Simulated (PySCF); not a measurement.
**Fine-structure interval of Po³⁺ by level of theory**

Po³⁺ [Xe] 4f14 5d10 6s2 6p1 [6p1/2^1, M_J = 1/2] → Po³⁺ [Xe] 4f14 5d10 6s2 6p1 [6p3/2^1, M_J = 3/2], as a difference of total energies. Calculation: PySCF 2.14, in x2c-SVPall-2c (7s11p7d2f, 89 functions); the two-component X2C-1e Hamiltonian. Correlated levels: [Kr] 4d10 4f14 frozen; the 22 highest virtual spinors dropped. "Screened" scales the spin-orbit matrix elements by Boettger's factors to mimic the two-electron term; Breit and QED terms are absent.

| method | fine-structure interval (cm⁻¹) |
| --- | --- |
| GHF (screened spin-orbit) | 29781 |
| GMP2 (screened spin-orbit) | 27404 |
| GHF (bare spin-orbit) | 30602 |
